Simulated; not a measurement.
Program: an electronic-structure code. Geometries: PBE0-D4/def2-TZVP. ΔE: electronic, gas phase. CCSD(T)/CBS adds triple-zeta CCSD(T) − MP2 to the extrapolated MP2 energy (def2 sets, frozen cores). Functionals use def2-TZVPP. B3LYP here is the variant with VWN-RPA as its local correlation; programs differ in this. Each species was taken in one conformer, which may not be the lowest.

`N[BH][Al]([Cl])[Cl]` + `CCN(C)C` → `CC[N](C)[Al]([Cl])[Cl]` + `CBN`  (formal exchange of groups at the Al–B bond)

`N[BH][Al]([Cl])[Cl]`:

```xyz
8

N    -1.106   -0.031    1.026
B     0.149    0.455    0.701
Al    0.938   -0.136   -1.172
Cl    2.790    0.399   -1.997
Cl   -0.253   -1.406   -2.366
H    -1.643   -0.636    0.425
H    -1.575    0.187    1.892
H     0.699    1.168    1.490
```

`CCN(C)C`:

```xyz
16

C     1.800    0.256   -0.845
C     0.852   -0.436    0.113
N    -0.348    0.326    0.394
C    -1.092   -0.265    1.480
C    -1.188    0.491   -0.768
H     2.736   -0.303   -0.913
H     1.391    0.327   -1.855
H     2.025    1.266   -0.495
H     1.364   -0.594    1.067
H     0.600   -1.444   -0.275
H    -1.458   -1.283    1.247
H    -0.463   -0.330    2.371
H    -1.958    0.356    1.720
H    -1.534   -0.474   -1.185
H    -0.659    1.030   -1.555
H    -2.070    1.077   -0.502
```

`CC[N](C)[Al]([Cl])[Cl]`:

Cartesian coordinates in Å:
```
C 1.803 -0.593 0.145
C 0.869 0.546 -0.230
N -0.542 0.233 -0.078
C -0.978 0.125 1.298
Al -1.619 0.012 -1.444
Cl -0.898 0.191 -3.393
Cl -3.636 -0.424 -1.144
H 1.612 -1.469 -0.479
H 1.688 -0.887 1.190
H 2.844 -0.293 0.000
H 1.105 1.431 0.379
H 1.055 0.830 -1.270
H -0.751 1.044 1.854
H -0.496 -0.708 1.824
H -2.056 -0.038 1.348
```

`CBN`:

Cartesian coordinates in Å:
```
C 0.537 0.470 0.935
B 0.300 -0.197 -0.464
N -0.977 -0.497 -0.931
H 1.075 1.417 0.819
H 1.185 -0.161 1.553
H -0.379 0.669 1.500
H 1.222 -0.471 -1.185
H -1.150 -0.924 -1.824
H -1.813 -0.307 -0.404
```

```json
{"level": "PBE0-D4", "ΔE (kJ/mol)": "-161.0", "difference from CCSD(T)/CBS": "8.6"}
{"level": "B3LYP-D4", "ΔE (kJ/mol)": "-169.5", "difference from CCSD(T)/CBS": "0.1"}
{"level": "B2PLYP", "ΔE (kJ/mol)": "-170.9", "difference from CCSD(T)/CBS": "-1.3"}
{"level": "r2SCAN", "ΔE (kJ/mol)": "-171.2", "difference from CCSD(T)/CBS": "-1.6"}
{"level": "B3LYP", "ΔE (kJ/mol)": "-165.7", "difference from CCSD(T)/CBS": "3.9"}
{"level": "HF/def2-TZVPP", "ΔE (kJ/mol)": "-172.5", "difference from CCSD(T)/CBS": "-2.9"}
{"level": "MP2/def2-TZVPP", "ΔE (kJ/mol)": "-177.7", "difference from CCSD(T)/CBS": "-8.1"}
{"level": "SCS-MP2/def2-TZVPP", "ΔE (kJ/mol)": "-173.7", "difference from CCSD(T)/CBS": "-4.1"}
{"level": "CCSD/def2-TZVPP", "ΔE (kJ/mol)": "-169.2", "difference from CCSD(T)/CBS": "0.4"}
{"level": "CCSD/CBS(def2)", "ΔE (kJ/mol)": "-171.2", "difference from CCSD(T)/CBS": "-1.6"}
{"level": "CCSD(T)/CBS", "ΔE (kJ/mol)": "-169.6", "difference from CCSD(T)/CBS": "0"}
```

Largest T1 diagnostic among the species: 0.012.

From PBE to PBE0 (25 % exact exchange), in def2-TZVPP and without D4, ΔE moves by −5.6 kJ/mol. The D4 term adds −3.8 kJ/mol with B3LYP and −2.4 kJ/mol with PBE0; it sums over pairs of atoms, weighted by their polarisabilities, and B3LYP, whose exchange is more repulsive, gets the larger term.

CCSD(T)/CBS has its own doubt, a few kJ/mol and more with outer-core shells, so smaller differences from it don't rank the levels.

Wall times of runs on species here (8 to 16 atoms): PBE0-D4/def2-TZVPP single point (4 runs), 1.8 to 9 s each on 2 threads, plus one NVIDIA H100 GPU for one of the runs; B3LYP-D4/def2-TZVPP single point (4 runs), 2.5 to 15 s each on 2 threads, plus one NVIDIA H100 GPU for one of the runs; CCSD(T)/def2-TZVPP single point (4 runs), 7.5 s to 2.2 min each on 2 threads, plus one NVIDIA H100 GPU for 2 of the runs; PBE0-D4/def2-TZVP relaxation (4 runs), 11 to 59 s each on 2 threads, plus one NVIDIA H100 GPU for 2 of the runs; PBE0-D4/def2-TZVP vibrational analysis (3 runs), 65 s to 3.3 min each on 2 threads, plus one NVIDIA H100 GPU for one of the runs. They ran on AMD EPYC 7R13 or Arm Neoverse V2 (where recorded). Some hosts and some GPUs were shared, so the times are rough. The program was a development build.
